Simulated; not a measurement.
`[CH3][Al]([I])[CH2]O` + HCl → `[CH3][Al]([Cl])[I]` + CH₃OH  (ligand exchange at the Al–C bond)

Isolated molecules relaxed with PBE0-D4/def2-TZVP; ΔE leaves out vibrations. CCSD(T)/CBS is the MP2 limit (def2-TZVPP, def2-QZVPP) plus CCSD(T) − MP2 in def2-TZVPP, frozen cores. This one scheme is used for every species. DFT in def2-TZVPP. def2 core potentials past Kr. For I outer-core shells are correlated without core-valence functions, which leaves a few kJ/mol of doubt a bond. One conformer a species, not always the lowest.

| species | B2PLYP energy (Eh) |
| --- | --- |
| `[CH3][Al]([I])[CH2]O` | -694.90523 |
| HCl | -460.68739 |
| `[CH3][Al]([Cl])[I]` | -1039.98233 |
| CH₃OH | -115.68264 |

Q: Work out ΔE.

A: ΔE = (-1039.98233) + (-115.68264) − (-694.90523) − (-460.68739) = -0.07235 Eh = -45.4 kcal/mol. CCSD(T)/CBS gives -45.0 kcal/mol.

Largest T1 diagnostic among the species: 0.009.

In def2-TZVPP, CCSD(T) changes the Hartree–Fock value by +5.5 kcal/mol (the triples alone add +0.6 kcal/mol) and MP2 changes it by +4.1 kcal/mol. From PBE to PBE0 (25 % exact exchange), in def2-TZVPP and without D4, ΔE moves by −2.0 kcal/mol.

Wall times of runs on species here (2 to 11 atoms): PBE0-D4/def2-TZVPP single point (4 runs), 0.2 to 3.7 s each; CCSD(T)/def2-TZVPP single point (4 runs), 0.25 s to 3.5 min each. They ran on 2 to 4 threads of Intel Xeon Platinum 8259CL (where recorded). Some hosts were shared, and the program was a development build.
